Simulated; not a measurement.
Excited configurations of neutral hassium: one electron is placed in a higher orbital outside [Rn] 5f14 6d5 7s2. The ground configuration is [Rn] 5f14 6d6 7s2. Method: Dirac Kohn-Sham, LDA (Slater exchange, Perdew-Wang correlation), spin-unpolarised, spherical densities, point nucleus; open shells fill j = l - 1/2 first; computed with a radial shooting solver on a logarithmic mesh with Libxc functionals. Excitation = E - E(ground); binding = E(ion) - E, where the ion is the core of charge +1; n* = 1/sqrt(2 binding) in atomic units, and the quantum defect is n - n*.

| outer orbital | excitation (eV) | binding (eV) | quantum defect | eigenvalue (eV) | <r> (bohr) |
|---|---|---|---|---|---|
| 6f5/2 | 7.684 | 0.916 | 2.146 | -0.437 | 17.31 |
| 7p1/2 | 2.246 | 6.354 | 5.537 | -3.367 | 3.551 |
| 7d3/2 | 6.993 | 1.607 | 4.091 | -0.727 | 10.15 |
| 7f5/2 | 7.965 | 0.635 | 2.372 | -0.369 | 29.20 |

The Delta-SCF ionisation energy is 8.600 eV (NIST Atomic Spectra Database: 7.6 eV, semi-empirical). Self-interaction in the functional shifts the binding energies and quantum defects, so they are the method's values and not measured ones. Spin polarisation and multiplet splitting are left out, so open shells lie too high by an amount that depends on their filling.

Beside tabulated values, note that spin-unpolarised runs miss the spin-polarisation part of the exchange energy of open shells.

Cost: 6 timed runs behind this took 0.23 to 0.32 s of wall time each (median 0.26 s), on one thread (processor not recorded).
